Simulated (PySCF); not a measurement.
O₂Ti, charge +1, doublet, geometry from GFN2-xTB (such geometries of metal compounds can be far from the true shape) (the multiplicity is a formal guess).

Here is a job for PySCF.
```python
from pyscf import gto, scf, dft

mol = gto.M(
    atom='''
Ti    0.30137621    0.05766473    0.36104120
O     0.50471034    0.08192814   -1.28939438
O    -1.33349493   -0.24050615    0.29653107
''',
    basis='6-31g**',
    charge=1,
    spin=1,
    verbose=4,
)

mf = dft.UKS(mol)
mf.xc = 'b3lyp'
mf.kernel()
mo_i, mo_e, stable_i, stable_e = mf.stability(internal=True, external=False, return_status=True, nroots=6, tol=1e-6)
print('internally stable:', stable_i, ' externally stable:', stable_e)
if not stable_i:
    umf = mf.copy()
    umf.scf_summary = {}
    umf.kernel(umf.make_rdm1(mo_i, mf.mo_occ))
mf.analyze()
```

Estimate the HOMO energy that B3LYP/6-31G** run with PySCF returns for this input.

-15.97 eV

What total energy does B3LYP/6-31G** give?

-999.5505 Eh

Estimate the nuclear repulsion energy that B3LYP/6-31G** returns for this input.

125.8310 Eh

What is the computed <S^2> (B3LYP/6-31G**)?

0.817

Estimate the number of basis functions that B3LYP/6-31G** returns for this input.

62

These values belong to the state on which the SCF converged, which isn't shown to be the lowest.

Roughly what does it cost on one core?

about 30 core-seconds (a rough figure).
